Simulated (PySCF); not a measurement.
C3H7BO2, SMILES CB1OC[C@H]1O.

Geometry: B3LYP-D3(BJ)/def2-SVP. The structure was generated by enumeration; whether it is a known compound was not checked. One conformer was computed; it need not be the lowest.

Two levels are set side by side: TDA-PBE/def2-SVPD (PySCF) and TDA-LC-ωPBE/def2-SVPD (PySCF). Vertical, same geometry. The lowest singlet is HOMO→LUMO 99 % with PBE and HOMO→LUMO+1 28 %, HOMO→LUMO 27 %, HOMO→LUMO+2 14 %, HOMO→LUMO+3 9 % with the other functional; states are paired by order. Differences are taken from unrounded values.

```csv
quantity,TDA-LC-ωPBE,TDA-PBE,TDA-PBE minus TDA-LC-ωPBE
lowest singlet excitation (eV),6.45,5.25,-1.21
lowest triplet excitation (TDA) (eV),5.82,4.95,-0.87
first bright state (f over 0.05) (eV),8.77,7.05,-1.72
its oscillator strength,0.05,0.06,0.01
```

Functionals without exact exchange tend to place singlet excitations lower, as here. Differences between two approximate levels are no errors against the true value.

Rough cost on one machine, each run with all the roots and properties that it gave: TDA-LC-ωPBE against TDA-PBE about 4 times.
